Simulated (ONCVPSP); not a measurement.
Scattering properties, ONCV potential for Ba

Ba (Z = 56), optimised norm-conserving Vanderbilt (ONCV), made with ONCVPSP 4.0.1 (PBEsol, scalar-relativistic). Core [Kr] 4d10 5s2, reference 5p6 6s2. Waves: 6s: rc 3.75 bohr, ncon 4, nbas 8, qcut 1.5 1/bohr, 2 projectors, debl 1 Ha; 5p: rc 2.00 bohr, ncon 4, nbas 8, qcut 4.8 1/bohr, 1 projector; d scattering state at 0.07 Ha: rc 3.85 bohr, ncon 4, nbas 8, qcut 2.9 1/bohr, 1 projector. Local part: polynomial inside 1.55 bohr (lpopt 5, dvloc0 6 Ha). Core correction: none.

In the d channel the program set the typed energies aside and used -0.075 Ha.

The phase is arctan(r·R′/R) of the radial function R(r), unwrapped; energies in Ha, scanned from -2 to 5 Ha. A pole is an energy at which the radial function vanishes at the test radius. The pseudo phase is shifted by a multiple of π to meet the all-electron one at the reference energy, and phase errors are pseudo minus all-electron; the curves can meet again beyond the range given. Levels narrower than the energy grid can be missing from the lists of poles.

```csv
channel,radius (bohr),reference energy (Ha),"poles, all-electron","poles, pseudo",unbroken range about the reference energy with phases within 0.05 rad,phase error 1 Ha above the reference energy (rad)
s,3.81,-0.12,"-1.23, 0.58, 2.91","0.58, 2.01, 3.83",-1.1 to 1.3,+0.000
p,2.03,-0.69,0.68,"0.59, 4.76",below 1.3,-0.009
d,3.90,-0.07,"0.11, 1.62, 4.01","0.11, 1.86, 3.98",below 0.4,+0.112
```

Phases in the d channel:

```
E (Ha)  all-electron  pseudo
 -1.98         1.420   1.420
 -1.80         1.411   1.411
 -1.62         1.400   1.401
 -1.44         1.387   1.387
 -1.26         1.371   1.371
 -1.08         1.350   1.350
 -0.90         1.320   1.321
 -0.72         1.275   1.276
 -0.54         1.196   1.197
 -0.36         1.001   1.003
 -0.18        -0.021  -0.016
  0.00        -1.370  -1.369
  0.18        -1.654  -1.648
  0.36        -1.860  -1.836
  0.54        -2.319  -2.182
  0.72        -3.768  -3.371
  0.90        -4.362  -4.235
  1.08        -4.533  -4.468
  1.26        -4.617  -4.569
  1.44        -4.671  -4.628
  1.62        -4.713  -4.669
  1.80        -4.753  -4.703
  1.98        -4.798  -4.733
  2.16        -4.861  -4.763
  2.34        -4.981  -4.800
  2.52        -5.383  -4.851
  2.70        -7.022  -4.945
  2.88        -7.547  -5.234
  3.06        -7.681  -6.872
  3.24        -7.743  -7.565
  3.42        -7.781  -7.710
  3.60        -7.808  -7.776
  3.78        -7.830  -7.817
  3.96        -7.849  -7.851
  4.14        -7.867  -7.884
  4.32        -7.886  -7.925
  4.50        -7.907  -7.990
  4.68        -7.934  -8.149
  4.86        -7.972  -9.202
```

Timing: the ONCVPSP run behind this needed 3.7 s on one thread (processor not recorded).
